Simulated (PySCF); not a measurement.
CH$_{4}$Sn, singlet, geometry from GFN2-xTB (such geometries of metal compounds can be far from the true shape) (core potentials on Sn); HF/def2-SVP, IEF-PCM(chloroform) run with PySCF.

PySCF was given this input:
```python
from pyscf import gto, scf, solvent

mol = gto.Mole()
mol.atom = '''
    Sn   -0.004436    0.255874    0.249254
    H    -0.170390    1.474631   -1.099845
    C     0.041163   -1.484653   -1.176161
    H     0.875613   -1.395495   -1.872182
    H    -0.870792   -1.522914   -1.772463
    H     0.140412   -2.441992   -0.661240
'''
mol.basis = 'def2-svp'
mol.ecp = {'Sn': 'def2-svp'}
mol.charge = 0
mol.spin = 0
mol.verbose = 4
mol.build()

mf = scf.RHF(mol)
mf = mf.PCM()
mf.with_solvent.method = 'IEF-PCM'
mf.with_solvent.eps = 4.7113
mf.with_solvent.vdw_scale = 1.0
mf.kernel()
mf.analyze()
```

### Question
Predict the main parts of the log of this PySCF run.

### Answer

```
PySCF version 2.14.0

[INPUT] verbose = 4
[INPUT] num. atoms = 6
[INPUT] num. electrons = 32
[INPUT] charge = 0
[INPUT] spin (= nelec alpha-beta = 2S) = 0
[INPUT] symmetry False subgroup None
[INPUT] Mole.unit = angstrom
[INPUT] Symbol           X                Y                Z      unit          X                Y                Z       unit  Magmom
[INPUT]  1 Sn    -0.004436000000   0.255874000000   0.249254000000 AA   -0.008382825089   0.483531782397   0.471021795452 Bohr   0.0
[INPUT]  2 H     -0.170390000000   1.474631000000  -1.099845000000 AA   -0.321990434365   2.786648724794  -2.078405829472 Bohr   0.0
[INPUT]  3 C      0.041163000000  -1.484653000000  -1.176161000000 AA    0.077786796465  -2.805587560014  -2.222622168395 Bohr   0.0
[INPUT]  4 H      0.875613000000  -1.395495000000  -1.872182000000 AA    1.654668761109  -2.637103358200  -3.537911235340 Bohr   0.0
[INPUT]  5 H     -0.870792000000  -1.522914000000  -1.772463000000 AA   -1.645558391462  -2.877890371266  -3.349469635925 Bohr   0.0
[INPUT]  6 H      0.140412000000  -2.441992000000  -0.661240000000 AA    0.265340224602  -4.614696078379  -1.249562502607 Bohr   0.0

nuclear repulsion = 60.9091126441394
number of shells = 28
number of NR pGTOs = 113
number of NR cGTOs = 60
basis = def2-svp
ecp = {'Sn': 'def2-svp'}

******** <class 'pyscf.solvent._attach_solvent.PCMRHF'> ********
method = PCMRHF
initial guess = minao
damping factor = 0
level_shift factor = 0
DIIS = <class 'pyscf.scf.diis.CDIIS'>
diis_start_cycle = 1
diis_space = 8
diis_damp = 0
SCF conv_tol = 1e-09
SCF conv_tol_grad = None
SCF max_cycles = 50
direct_scf = True
direct_scf_tol = 1e-13
******** <class 'pyscf.solvent.pcm.PCM'> (In testing) ********

WARN: PCM is an experimental feature. It is still in testing.
Features and APIs may be changed in the future.

lebedev_order = 29 (302 grids per sphere)
eps = 4.7113
frozen = False
Set gradient conv threshold to 3.16228e-05
Initial guess from minao.
PCM E_diel = -0.228463302381132
Solvent Energy = -0.228463302381132
init E= -230.217408067846
  HOMO = -0.469580380753349  LUMO = -0.358203113226004  gap/eV = 3.03073
PCM E_diel = -0.0166724759224724
Solvent Energy = -0.0166724759224724
cycle= 1 E= -252.929771748131  delta_E= -22.7  |g|= 1.51  |ddm|= 6.25
  HOMO = -0.164621342907386  LUMO = 0.106188375365484  gap/eV = 7.36911
PCM E_diel = -0.00796606551176698
Solvent Energy = -0.00796606551176698
cycle= 2 E= -253.436759818511  delta_E= -0.507  |g|= 0.565  |ddm|= 3.47
  HOMO = -0.274675714113831  LUMO = 0.0379632761158266  gap/eV = 8.50734
PCM E_diel = -0.00675329889526563
Solvent Energy = -0.00675329889526563
cycle= 3 E= -253.482877794417  delta_E= -0.0461  |g|= 0.0464  |ddm|= 0.564
  HOMO = -0.294253410474946  LUMO = 0.0294001338454581  gap/eV = 8.80706
PCM E_diel = -0.00728526742783004
Solvent Energy = -0.00728526742783004
cycle= 4 E= -253.484252645653  delta_E= -0.00137  |g|= 0.0195  |ddm|= 0.0841
  HOMO = -0.294690475116299  LUMO = 0.029003146981756  gap/eV = 8.80815
PCM E_diel = -0.00748836201163304
Solvent Energy = -0.00748836201163304
cycle= 5 E= -253.484452285941  delta_E= -0.0002  |g|= 0.0067  |ddm|= 0.0351
  HOMO = -0.295927117843776  LUMO = 0.0286436095180758  gap/eV = 8.83202
PCM E_diel = -0.00761326059810791
Solvent Energy = -0.00761326059810791
cycle= 6 E= -253.484495253948  delta_E= -4.3e-05  |g|= 0.00157  |ddm|= 0.0214
  HOMO = -0.296054232377685  LUMO = 0.0286402862482795  gap/eV = 8.83539
PCM E_diel = -0.00763254800343428
Solvent Energy = -0.00763254800343428
cycle= 7 E= -253.484498293861  delta_E= -3.04e-06  |g|= 0.000347  |ddm|= 0.00774
  HOMO = -0.296077084549642  LUMO = 0.0286279318713145  gap/eV = 8.83567
PCM E_diel = -0.00763249807868183
Solvent Energy = -0.00763249807868183
cycle= 8 E= -253.484498458205  delta_E= -1.64e-07  |g|= 9.81e-05  |ddm|= 0.00189
  HOMO = -0.29608388947212  LUMO = 0.0286193194143092  gap/eV = 8.83562
PCM E_diel = -0.00763108054540528
Solvent Energy = -0.00763108054540528
cycle= 9 E= -253.484498471033  delta_E= -1.28e-08  |g|= 1.88e-05  |ddm|= 0.000558
  HOMO = -0.296082583597171  LUMO = 0.028620523068783  gap/eV = 8.83562
PCM E_diel = -0.00763078702390408
Solvent Energy = -0.00763078702390408
cycle= 10 E= -253.484498471458  delta_E= -4.25e-10  |g|= 5.25e-06  |ddm|= 8.39e-05
  HOMO = -0.296082849534494  LUMO = 0.0286203218261072  gap/eV = 8.83562
PCM E_diel = -0.00763072700821976
Solvent Energy = -0.00763072700821976
Extra cycle  E= -253.484498471488  delta_E= -2.98e-11  |g|= 2.49e-06  |ddm|= 1.63e-05
converged SCF energy = -253.484498471488
**** SCF Summaries ****
Total Energy =                        -253.484498471487825
Nuclear Repulsion Energy =              60.909112644139441
One-electron Energy =                 -550.652032249336344
Two-electron Energy =                  236.266051860717283
Two-electron Coulomb Energy =          259.958582438218343
DFT Exchange-Correlation Energy =      -23.692530577501060
HOMO-LUMO gap [eV] =                     8.835623337811541
**** MO energy ****
MO #1   energy= -11.2017386773435  occ= 2
MO #2   energy= -5.84417186129882  occ= 2
MO #3   energy= -4.03824643973798  occ= 2
MO #4   energy= -4.02916454535723  occ= 2
MO #5   energy= -4.02523243283293  occ= 2
MO #6   energy= -1.30432449519718  occ= 2
MO #7   energy= -1.3004882672874   occ= 2
MO #8   energy= -1.2962944463585   occ= 2
MO #9   energy= -1.29101089276179  occ= 2
MO #10  energy= -1.28563711496703  occ= 2
MO #11  energy= -0.896308934408784 occ= 2
MO #12  energy= -0.571547718114553 occ= 2
MO #13  energy= -0.530410287459499 occ= 2
MO #14  energy= -0.529534017688302 occ= 2
MO #15  energy= -0.378884938062566 occ= 2
MO #16  energy= -0.296082849534494 occ= 2
MO #17  energy= 0.0286203218261072 occ= 0
MO #18  energy= 0.125521078540368  occ= 0
MO #19  energy= 0.178433276465439  occ= 0
MO #20  energy= 0.231797484561143  occ= 0
MO #21  energy= 0.275606241649451  occ= 0
MO #22  energy= 0.275688668150205  occ= 0
MO #23  energy= 0.337889578597702  occ= 0
MO #24  energy= 0.387916076974484  occ= 0
Dipole moment(X, Y, Z, Debye):  0.07684, -0.70981,  0.43275
```
